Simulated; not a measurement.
Results of a calculation; reference values are marked as such.
Species: Hs IV. Configuration: [Rn] 5f14 6d4 7p1 (not the ground configuration). Code: a radial shooting solver on a logarithmic mesh with Libxc functionals. Model: scalar-relativistic Kohn-Sham, XLYP, spin-polarised, spherical densities, finite nucleus; open shells are filled with parallel spins first (spin-orbit coupling, left out, can overturn this in heavy ions); Fermi nuclear charge, rms radius 5.97 fm (estimated from 0.836 A^(1/3) + 0.57 fm).

Unscreened Slater integrals over Kohn-Sham orbitals (cm^-1). They are taken over the spin-up orbitals.

\begin{tabular}{lr}
integral & value \\ \hline
F0(7p,7p) & 65182 \\
F2(7p,7p) & 36230 \\
F0(7p,6d) & 76783 \\
F2(7p,6d) & 30579 \\
G1(7p,6d) & 15106 \\
G3(7p,6d) & 12416 \\
F0(7p,5f) & 84232 \\
F2(7p,5f) & 14527 \\
G2(7p,5f) & 3679.2 \\
G4(7p,5f) & 3349.2 \\
F0(7p,6p) & 80671 \\
F2(7p,6p) & 22729 \\
G0(7p,6p) & 4001.3 \\
G2(7p,6p) & 5706.5 \\
F0(6d,6d) & 110620 \\
F2(6d,6d) & 59791 \\
F4(6d,6d) & 40300 \\
F0(6d,5f) & 136960 \\
F2(6d,5f) & 41862 \\
F4(6d,5f) & 21124 \\
G1(6d,5f) & 15859 \\
G3(6d,5f) & 13781 \\
G5(6d,5f) & 10975 \\
F0(6d,6p) & 126050 \\
F2(6d,6p) & 62442 \\
G1(6d,6p) & 69947 \\
G3(6d,6p) & 44215 \\
F0(5f,5f) & 247610 \\
F2(5f,5f) & 125430 \\
F4(5f,5f) & 83194 \\
F6(5f,5f) & 61638 \\
F0(5f,6p) & 179700 \\
F2(5f,6p) & 73828 \\
G2(5f,6p) & 38407 \\
G4(5f,6p) & 30014 \\
F0(6p,6p) & 154110 \\
F2(6p,6p) & 84724 \\
\end{tabular}

Derived for the open shells (J is the average intra-shell exchange parameter used in DFT+U). 6d: Racah B = F2/49 - 5 F4/441 = 763.3 cm^-1, C = 35 F4/441 = 3198 cm^-1, C/B = 4.19, F4/F2 = 0.674, J = (F2 + F4)/14 = 7149 cm^-1. 7p: J = F2/5 = 7246 cm^-1.

Cost: the run behind this took 0.35 s on one thread (processor not recorded).
